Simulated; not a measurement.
Results of a calculation; reference values are marked as such.
Q: The dubnium ion Db+, 104 electrons, occupied as [Rn] 5f14 6d(3/2: 3, 5/2: 0) 7s1 (not the ground configuration). Code: a radial shooting solver on a logarithmic mesh with Libxc functionals. Model: Dirac Kohn-Sham, BLYP, spin-unpolarised, spherical densities, finite nucleus; Fermi nuclear charge, rms radius 5.96 fm (estimated from 0.836 A^(1/3) + 0.57 fm). Some entries of the table are withheld. Estimate them.

orbital,occ.,eigenvalue (Ry),<r^2> (bohr^2)
1s1/2,2,-11840.13,0.0001759
2s1/2,2,-2333.195,0.002528
2p1/2,2,-2265.634,0.001673
2p3/2,4,-1709.021,0.002824
3s1/2,2,-613.2884,0.01652
3p1/2,2,-581.0826,0.01457
3p3/2,4,-448.5113,0.02056
3d3/2,4,-397.9755,0.01516
3d5/2,6,-373.5746,0.01671
4s1/2,2,(1),0.07478
4p1/2,2,(2),(3)
4p3/2,4,(4),(5)
4d3/2,4,-92.22369,0.09432
4d5/2,6,-85.90927,0.1017
4f5/2,6,-54.19784,0.08960
4f7/2,8,-52.39458,0.09291
5s1/2,2,-40.68071,0.2982
5p1/2,2,-34.10895,0.3138
5p3/2,4,-24.15994,0.4204
5d3/2,4,-14.56494,0.4942
5d5/2,6,-13.11549,0.5360
6s1/2,2,-6.57522,1.389
6p1/2,2,-4.49075,1.681
6p3/2,4,-2.83468,2.517
5f5/2,6,-2.29196,(6)
5f7/2,8,-2.04724,(7)
7s1/2,1,-0.91741,9.995
6d3/2,3,-0.73950,6.195
6d5/2,0,-0.64998,7.260

A: 
(1) 4s1/2 eigenvalue (Ry): -168.4137
(2) 4p1/2 eigenvalue (Ry): -153.0647
(3) 4p1/2 <r^2> (bohr^2): 0.07317
(4) 4p3/2 eigenvalue (Ry): -116.2996
(5) 4p3/2 <r^2> (bohr^2): 0.09803
(6) 5f5/2 <r^2> (bohr^2): 0.9466
(7) 5f7/2 <r^2> (bohr^2): 1.009

Run time: the calculation behind this took 0.29 s on one thread (processor not recorded).
